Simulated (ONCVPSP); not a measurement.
## Before and after: ONCV potential for curium (Cm)

| Quantity | Value |
| --- | --- |
| Element | Cm |
| Generator | ONCVPSP 4.0.1 |
| Type | optimised norm-conserving Vanderbilt (ONCV) |
| Functional | PBE |
| Relativity | non-relativistic |
| Frozen core | [Xe] 4f14 |
| Valence charge | 28 |
| Reference configuration | 5d10 5f7 6s2 6p6 6d1 (charge +2) |
| Partial waves | 6s: rc 2.10 bohr, ncon 4, nbas 8, qcut 4.8 1/bohr, 3 projectors, debl 3.3 Ha; 6p: rc 1.90 bohr, ncon 4, nbas 8, qcut 3.8 1/bohr, 2 projectors, debl 2.2 Ha; 5d+6d: rc 1.30 bohr, ncon 5, nbas 9, qcut 11.5 1/bohr, 2 projectors; 5f: rc 1.30 bohr, ncon 5, nbas 9, qcut 12 1/bohr, 3 projectors, debl 1.5 Ha |
| Local potential | polynomial inside 1.30 bohr (lpopt 3, dvloc0 0 Ha) |
| Core correction | Teter function, fcfact 4.5, rcfact 1.7 |

Change: d: rc 1.92.

Cutoffs: the cutoffs (Ha) at which the residual kinetic energy of the hardest occupied pseudo-wave falls to 1 and 0.1 mHa per electron; they do not see the model core or the augmentation charge, which bear on the density cutoff. Errors are all-electron minus pseudo energies relative to the spin-unpolarised reference configuration.

**Question.** Predict the effect on cutoff, ghosts and configuration errors.

**Answer.** The potential gets neither clearly harder nor softer (63 Ha and 72 Ha → 63 Ha and 72 Ha); the f channel sets the loose cutoff, while the largest relative change is in d, which becomes softer; the errors of the 4 common tests hardly move; neither file shows a bound ghost.

| quantity | base | changed |
| --- | --- | --- |
| cutoff, loose | 63 Ha | 63 Ha |
| cutoff, tight | 72 Ha | 72 Ha |
| loose cutoff by channel | s 9.9 Ha, p 47 Ha, d 51 Ha, f 63 Ha | s 9.9 Ha, p 47 Ha, d 41 Ha, f 63 Ha |
| bound ghosts | none | none |
| GHOST(+) flags under 300 eV | s at 22.6 eV, p at 91.7 eV | s at 22.6 eV, p at 91.7 eV |
| error for 5d10 5f7 6s2 6p6 6d1 7s2, meV [ΔE -16.47 eV] | -0.2 | -0.2 |
| error for 5d10 5f7 6s2 6p6 6d1 7s1, meV [ΔE -10.66 eV] | +0.1 | +0.1 |
| error for 5d10 5f7 6s2 6p6 6d0, meV [ΔE 19.70 eV] | -2.2 | -1.9 |
| error for 5d10 5f7 6s2 6p6 6d1 7s1.5, meV [ΔE -14.14 eV] | 0.0 | 0.0 |
| s: phases at 2.13 bohr within 0.05 rad from the reference energy up to (Ha; the scan ends near 5) | to the end of the scan | to the end of the scan |
| p: phases at 1.92 bohr within 0.05 rad from the reference energy up to (Ha; the scan ends near 5) | 2.7 | 2.7 |
| f: phases at 1.32 bohr within 0.05 rad from the reference energy up to (Ha; the scan ends near 5) | to the end of the scan | to the end of the scan |
| rms error of d²Exc/dni dnj with the model core, mHa | 1.24 | 1.27 |

Of two timed runs behind this, the shorter needed 8.3 s of wall time and the longer 9.2 s, on one thread (processor not recorded).
